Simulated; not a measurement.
Results of a calculation; reference values are marked as such.
Ac3+, configuration [Rn]. Level of theory: Dirac Kohn-Sham, BLYP, spin-unpolarised, spherical densities, point nucleus (a radial shooting solver on a logarithmic mesh with Libxc functionals).

Radial electron density D(r) = 4 pi r^2 rho(r):

r (bohr)   D(r) (e/bohr)
0.0007684          13.62
0.00105            20.81
0.001434           31.20
0.001975           46.04
0.002698           64.97
0.003686           87.49
0.005036           110.6
0.00688            128.9
0.009399           135.8
0.01284            129.5
0.01768            119.7
0.02416            126.7
0.033              154.4
0.04509            170.8
0.06159            150.3
0.08415            138.7
0.115              162.8
0.1583             138.8
0.2163             98.75
0.2955             115.7
0.4037             87.35
0.5514             43.29
0.7534             33.06
1.029              19.39
1.417              9.856
1.936              5.645
2.645              1.782
3.614             0.2192
4.937           0.007697

D(r) has 4 maxima, at r = 0.00932, 0.0440, 0.123, 0.308 bohr, and minima at 0.0190, 0.0783, 0.220 bohr, inside which lie 2.07, 10.98, 30.13 electrons.

Time and hardware: the calculation behind this took 0.27 s (wall time) on one thread (processor not recorded).
